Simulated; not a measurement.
Neutral seaborgium inside a hard spherical wall (all orbitals vanish at R), configuration held at [Rn] 5f14 6d4 7s2 and not refilled when levels cross. Calculated with a radial shooting solver on a logarithmic mesh with Libxc functionals: scalar-relativistic Kohn-Sham, r2SCAN, spin-polarised, spherical densities, finite nucleus; open shells are filled with parallel spins first (spin-orbit coupling, left out, can overturn this in heavy ions); meta-GGA in the generalised Kohn-Sham scheme; Fermi nuclear charge, rms radius 5.97 fm (estimated from 0.836 A^(1/3) + 0.57 fm). Eigenvalues in eV for spin up, with the zero of energy where the potential of the charges vanishes at infinity; a dash marks a level that is unbound or too diffuse for the functional's potential to be trusted. A positive occupied level is held by the wall or, in an anion where self-interaction has pushed it up, behind a barrier. The pressure on the wall is -dE/dV.

| R (bohr) | E (hartree) | kinetic (hartree) | e(6p) | e(5f) | e(7s) | e(6d) | e(7p, empty) | e(7d, empty) | pressure (GPa) |
|---|---|---|---|---|---|---|---|---|---|
| free | -40459.5381 | 51261.593 | -41.997 | -30.084 | -7.859 | -4.674 | -1.125 | - | 0 |
| 20 | -40459.5381 | 51261.593 | -41.997 | -30.084 | -7.859 | -4.674 | -1.124 | - | < 0.0001 |
| 15 | -40459.5381 | 51261.593 | -41.997 | -30.084 | -7.859 | -4.673 | -1.119 | 1.584 | < 0.0001 |
| 6 | -40459.4927 | 51261.932 | -40.703 | -28.731 | -6.780 | -3.534 | 1.546 | 12.087 | 3.80 |
| 5 | -40459.3713 | 51262.626 | -38.844 | -26.722 | -4.862 | -1.803 | 5.269 | 20.276 | 20.6 |
| 4 | -40458.8881 | 51264.929 | -34.688 | -22.044 | 1.021 | 2.641 | 15.641 | 38.840 | 134 |
| 3.5 | -40458.1841 | 51268.044 | -30.855 | -17.586 | 8.265 | 7.397 | 27.520 | 57.330 | 394 |
| 3 | -40456.5022 | 51275.319 | -24.298 | -9.961 | 23.319 | 16.357 | 50.530 | 89.847 | 1350 |
| 2.5 | -40451.8781 | 51294.761 | -10.906 | 4.707 | 58.184 | 35.482 | 99.360 | 153.13 | 5730 |
| 2 | -40436.5763 | 51355.329 | 23.630 | 37.044 | 150.33 | 84.283 | 216.94 | 294.40 | 32200 |
| 1.5 | -40371.2288 | 51590.965 | 145.58 | 123.70 | 440.70 | 245.54 | 559.74 | 678.10 | 276000 |

Timing: 11 timed runs behind this needed 0.3 to 0.35 s of wall time each (median 0.31 s), on one thread (processor not recorded).
